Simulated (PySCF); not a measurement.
# TDDFT excited states: C3H8Sn

SnH2Me(vinyl), C3H8Sn.
Bonds: Sn1–C4, Sn1–C8, C8–C9. Hydrogens: H2, H3 on Sn1; H5, H6, H7 on C4; H10 on C8; H11, H12 on C9.

The calculation used TDDFT wB97X-D/def2-SVPD, vertical, gas phase, core orbitals frozen in the response, def2 core potentials past Kr (PySCF 2.14.0, density-fitted response routines). Geometry: PBE0-D3(BJ)/def2-SVP, one conformer, isolated molecule. Spin–orbit coupling is left out.

```json
{"state": "S1", "E (eV)": "6.21", "λ (nm)": "199.7", "f": "0.0027", "main configurations (H = HOMO, L = LUMO)": "H-1→L (87%)"}
{"state": "S2", "E (eV)": "7.02", "λ (nm)": "176.7", "f": "0.355", "main configurations (H = HOMO, L = LUMO)": "H→L (95%)"}
{"state": "S3", "E (eV)": "7.32", "λ (nm)": "169.3", "f": "0.017", "main configurations (H = HOMO, L = LUMO)": "H→L+2 (65%), H→L+3 (16%)"}
{"state": "S4", "E (eV)": "7.51", "λ (nm)": "165.1", "f": "0.0023", "main configurations (H = HOMO, L = LUMO)": "H-2→L (68%), H→L+1 (10%)"}
{"state": "S5", "E (eV)": "7.67", "λ (nm)": "161.8", "f": "0.037", "main configurations (H = HOMO, L = LUMO)": "H→L+1 (63%), H-2→L (11%)"}
{"state": "S6", "E (eV)": "7.73", "λ (nm)": "160.3", "f": "0.019", "main configurations (H = HOMO, L = LUMO)": "H-1→L+1 (52%), H-1→L+2 (20%)"}
{"state": "S7", "E (eV)": "7.87", "λ (nm)": "157.5", "f": "0.111", "main configurations (H = HOMO, L = LUMO)": "H-2→L+1 (36%), H-2→L+2 (19%), H-1→L+2 (18%)"}
{"state": "S8", "E (eV)": "7.95", "λ (nm)": "156.0", "f": "0.014", "main configurations (H = HOMO, L = LUMO)": "H→L+3 (64%), H→L+2 (17%)"}
{"state": "S9", "E (eV)": "8.00", "λ (nm)": "155.0", "f": "0.032", "main configurations (H = HOMO, L = LUMO)": "H-1→L+2 (31%), H-2→L+1 (25%), H-1→L+3 (15%)"}
{"state": "S10", "E (eV)": "8.13", "λ (nm)": "152.6", "f": "0.016", "main configurations (H = HOMO, L = LUMO)": "H-2→L+2 (29%), H-3→L (25%), H-2→L+1 (10%)"}
```

Triplets, Tamm–Dancoff:

| state | E (eV) | λ (nm) | main configurations (H = HOMO, L = LUMO) |
| --- | --- | --- | --- |
| T1 | 4.35 | 284.9 | H→L (80%), H-3→L (10%) |
| T2 | 5.71 | 217.0 | H-1→L (84%), H-2→L (10%) |
| T3 | 7.08 | 175.2 | H→L+1 (26%), H→L+4 (16%), H-2→L (12%) |
| T4 | 7.15 | 173.4 | H-1→L+2 (25%), H-2→L+2 (19%), H-1→L+1 (13%) |

The lowest singlet lies at 6.21 eV (200 nm, ultraviolet) and is very weak; its leading configuration is HOMO-1→LUMO (87%). The strongest level in the table is S2 at 7.02 eV (177 nm, f = 0.355). Löwdin shares by element: HOMO carbon 66% or more, tin 11%, hydrogen 8% or more (atoms not listed hold the other 16%); LUMO carbon 63% or more, tin 16%, hydrogen 5% or more (atoms not listed hold the other 16%). Of the 10 states listed, 8 reach f = 0.01 and none stays under 0.0005. Weighted by f, the mean energy of these states is 7.35 eV. The listed states span 1.92 eV, and the widest gap between neighbours is 0.81 eV (S1 to S2). All these states lie below the vertical ionisation energy of 9.84 eV (ΔSCF). Singlets were solved by full linear response, triplets in the Tamm–Dancoff approximation.

Time: 57 s wall. Hardware: one thread of an x86-64 server (shared host).
